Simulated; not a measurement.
Question: The table gives one normalised radial function P(r) = r R(r) of Es67+ in [Ar] 3d10 4s2 4p2 (r in bohr). Method: scalar-relativistic Kohn-Sham, LB94 model potential, spin-polarised, spherical densities, finite nucleus; open shells are filled with parallel spins first (spin-orbit coupling, left out, can overturn this in heavy ions); Fermi nuclear charge, rms radius 5.85 fm (estimated from 0.836 A^(1/3) + 0.57 fm); computed with a radial shooting solver on a logarithmic mesh with Libxc functionals.

r,P
0.0005739,0.0074
0.000816,0.0129
0.00116,0.0223
0.00165,0.0387
0.002346,0.0667
0.003362,0.1153
0.004781,0.1938
0.006798,0.3176
0.009666,0.4991
0.01374,0.7337
0.0197,0.9710
0.02801,1.0492
0.03983,0.7326
0.05664,-0.1336
0.08053,-1.1871
0.1154,-1.3136
0.1641,0.2645
0.2334,2.0866
0.3318,1.9244
0.4718,0.6208
0.6763,0.0542

Which n and l does it have? It may be an empty orbital.

Answer: n = 4, l = 1: the number of nodes gives n - l - 1 = 2, the rise at small r (about r^(l+1), flatter next to the nucleus through relativity) gives l, and the extent must fit the shell. The curve is that of 4p up; the table hardly tells the two spins apart. 4p up: eigenvalue -4930.7 eV, 2 radial nodes at r = 0.0542, 0.157 bohr, <r> = 0.271 bohr, 90 % of the charge inside 0.386 bohr.

The run behind this needed 0.21 s of wall time on one thread (processor not recorded).
